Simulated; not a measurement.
Harmonic frequencies (cm⁻¹) at PBE0-D4/def2-TZVP from the program: 82, 110, 138, 309, 427, 465, 510, 590, 617, 687, 693, 693, 818, 860, 889, 916, 985, 1002, 1392, 2177, 2187, 3105, 3171, 3649.

(1) Which molecule is it?
A. `[SiH3]N[SiH2]Br`
B. `[F][In]1[CH2][SiH2][NH]1`
C. `[BH2][AlH][O][SiH3]`
D. `B[O][AlH][CH3]`

Answers

(1) B.

Wall times of runs on species here: PBE0-D4/def2-TZVP vibrational analysis (4 runs), 2 to 2.7 min each. They ran on 2 to 4 threads of various Arm Neoverse and Intel Xeon processors. Shared hosts; development build.
